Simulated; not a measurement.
Reactions of CF2GaN, SMILES `N#[C][Ga]([F])[F]`.

Computed with an electronic-structure code on PBE0-D4/def2-TZVP structures; ΔE is electronic, products minus reactants. CCSD(T)/CBS is the MP2 limit (def2-TZVPP, def2-QZVPP) plus CCSD(T) − MP2 in def2-TZVPP, frozen cores. This one scheme is used for every species. Functionals use def2-TZVPP. B3LYP here is the variant with VWN-RPA as its local correlation; programs differ in this. For Br, Ga, Se outer-core shells are correlated without core-valence functions, which leaves a few kJ/mol of doubt a bond. Scalar relativity is left out up to krypton. One conformer a species, not always the lowest.

| reaction | CCSD(T)/CBS(def2) (kcal/mol) |
| --- | --- |
| `N#[C][Ga]([F])[F]` + `C1CC1` → `N#CC1CC1` + `[F][GaH][F]` | 3.9 |
| `N#[C][Ga]([F])[F]` + H₂Se → `[F][Ga]([F])[SeH]` + `C#N` | ? |
| `N#[C][Ga]([F])[F]` + HBr → `[F][Ga]([F])[Br]` + `C#N` | -21.5 |
| `N#[C][Ga]([F])[F]` + H₂O → `N#CO` + `[F][GaH][F]` | 26.9 |

Q: Fill in the missing values. (Estimate.)

A: Computed: `N#[C][Ga]([F])[F]` + H₂Se → `[F][Ga]([F])[SeH]` + `C#N`: -19.1 kcal/mol.

Largest T1 diagnostic: 0.015, for `N#[C][Ga]([F])[F]`.

Wall times of runs on species here: PBE0-D4/def2-TZVP vibrational analysis (11 runs), 0.8 s to 2.5 min each. They ran on 2 to 4 threads of AMD EPYC 7R13 or Arm Neoverse V2 (where recorded), plus one NVIDIA H100 GPU for one of the runs. Some shared hosts and GPUs; development build.
